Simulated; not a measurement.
Reactions of `F[SiH]([AlH2])[GeH3]`.

Program: an electronic-structure code. Geometries: PBE0-D4/def2-TZVP. ΔE: electronic, gas phase. CBS: MP2 limit from def2 TZ/QZ plus the TZ coupled-cluster correction, frozen cores. This one scheme is used for every species. Functionals use def2-TZVPP. For Ge, Se outer-core shells are correlated without core-valence functions, which leaves a few kJ/mol of doubt a bond. Scalar relativity is left out up to krypton. Each species was taken in one conformer, which may not be the lowest. Close contacts that the SMILES don't draw, and that count in the energies: Cl···Al 2.51 Å in `F[SiH]([AlH2])[AlH][Cl]`; H···Al 1.95 Å in `CB[NH][AlH2]`.

```tsv
reaction	ωB97M-V (eV)	MP2/CBS(def2) (eV)	PBE-D4 (eV)	CCSD(T)/CBS(def2) (eV)
`F[SiH]([AlH2])[GeH3]` + `C[SeH]` → `C[Se][GeH3]` + `F[SiH2][AlH2]`	-0.40	-0.48	-0.30	-0.40
`F[SiH]([AlH2])[GeH3]` + CH₃OH → `C[O][GeH3]` + `F[SiH2][AlH2]`	-0.05	-0.07	0.13	-0.02
`F[SiH]([AlH2])[GeH3]` + `SBS` → `[AlH2][S]BS` + `F[SiH2][GeH3]`	-1.12	-1.24	-0.96	-1.12
`F[SiH]([AlH2])[GeH3]` + `NC1=C[SiH2]1` → `[GeH3][NH]C1=C[SiH2]1` + `F[SiH2][AlH2]`	0.11	0.01	0.27	0.07
`F[SiH]([AlH2])[GeH3]` + `C=C(N)O` → `C=C(N)[O][GeH3]` + `F[SiH2][AlH2]`	-0.04	-0.08	0.14	-0.04
`F[SiH]([AlH2])[GeH3]` + acetic acid → `O=C(O)[CH2][GeH3]` + `F[SiH2][AlH2]`	0.31	0.25	0.44	0.30
`F[SiH]([AlH2])[GeH3]` + `C[SiH2]O` → `C[SiH2][O][GeH3]` + `F[SiH2][AlH2]`	-0.20	-0.23	0.00	-0.20
`F[SiH]([AlH2])[GeH3]` + `[AlH2][Cl]` → `F[SiH]([AlH2])[AlH][Cl]` + GeH₄	-0.12	-0.05	-0.23	-0.07
`F[SiH]([AlH2])[GeH3]` + `[SiH3]B[SiH3]` → `[AlH2][B]([SiH3])[SiH3]` + `F[SiH2][GeH3]`	-0.06	-0.07	-0.01	-0.05
`F[SiH]([AlH2])[GeH3]` + `CBN` → `CB[NH][AlH2]` + `F[SiH2][GeH3]`	-0.86	-0.93	-0.66	-0.83
```

Largest T1 diagnostic: 0.015, for `[AlH2][B]([SiH3])[SiH3]`.

Wall times of runs on species here (4 to 12 atoms): PBE-D4/def2-TZVPP single point (24 runs), 0.5 to 7.5 s each; B97M-V/def2-TZVPP single point (21 runs), 1.6 to 19 s each; PBE0-D4/def2-TZVP relaxation (24 runs), 1.8 to 52 s each; PBE0-D4/def2-TZVP vibrational analysis (21 runs), 2.9 s to 4 min each. They ran on 2 to 4 threads of various Arm Neoverse and Intel Xeon processors (where recorded). Some hosts were shared, so the times are rough. The program was a development build.
